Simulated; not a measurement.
All-electron atom: Ni2+ in [Ar] 3d6 4s2 (not the ground configuration).

Method: scalar-relativistic Kohn-Sham, PBE, spin-polarised, spherical densities, finite nucleus; open shells are filled with parallel spins first; Fermi nuclear charge, rms radius 3.7757 fm; computed with a radial shooting solver on a logarithmic mesh with Libxc functionals.

Energy parts (hartree):
part                       energy
total                 -1518.90427
kinetic                1540.12810
electron-nucleus      -3612.93023
Hartree                 616.11827
exchange-correlation    -62.22041

Orbitals (lengths in bohr, moments of r in powers of bohr):
orbital  occ.  eigenvalue (hartree)       <r^4>
1s up       1             -303.1217  0.00003985
1s down     1             -303.1217  0.00003984
2s up       1             -37.51341    0.008754
2s down     1             -37.41760    0.008689
2p up       3             -32.45730    0.006589
2p down     3             -32.38514    0.006524
3s up       1              -5.46487      0.5976
3s down     1              -5.27425      0.6126
3p up       3              -3.99013      0.7801
3p down     3              -3.80341      0.8135
3d up       5              -1.63203       1.887
3d down     1              -1.45402       2.293
4s up       1              -0.97901       41.19
4s down     1              -0.94201       45.66

The highest occupied level is 4s down at -25.633 eV. Spin moment in Bohr magnetons: 4. The electron density at the nucleus is 1.981e+04 e/bohr^3 (large components only). The spin density at the nucleus is -0.021 e/bohr^3 (1s -0.040, 2s -3.049, 3s 1.804, 4s 1.263). Summed over all electrons, <r^2> = 22.00 bohr^2, which gives a Langevin (diamagnetic) susceptibility term of -17.4 x 10^-6 cm^3/mol. The density falls to 0.001 e/bohr^3 at r = 3.64 bohr.

The calculation behind this took 0.15 s on one thread (processor not recorded).
